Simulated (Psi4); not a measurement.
Input for Psi4:
```
memory 2 GB

molecule {
1 2
C     1.28326055   -1.61852252   -0.18269265
Si   -0.01244605   -0.16470319    0.02878020
C    -1.50051811   -1.25652796    0.68507829
Cl    0.59275738    1.10582814    1.44024366
Cl   -0.46164787    0.62919309   -1.74342086
H     0.91558411   -2.34745596   -0.89758167
H     2.20061141   -1.16991748   -0.55367409
H     1.46895957   -2.09730723    0.77327666
H    -2.33287650   -0.58039578    0.85952341
H    -1.77836292   -1.99714285   -0.05781342
H    -1.22498746   -1.74699412    1.61304491
}

set {
  basis sto-3g
  reference uhf
  freeze_core true
  mp2_type conv
  scf_type pk
  puream true
  d_convergence 1e-8
}

energy('mp2')
print_variables()
```

Question: What is the computed MP2 correlation energy (MP2/STO-3G run with Psi4)?

Answer: -0.1560 Eh

Question: Predict the nuclear repulsion energy from MP2/STO-3G.

Answer: 363.6012 Eh

Question: What is the computed total energy (MP2/STO-3G)?

Answer: -1273.0333 Eh

Question: What is the computed number of basis functions (MP2/STO-3G)?

Answer: 43

These values belong to the state on which the SCF converged, which isn't shown to be the lowest.
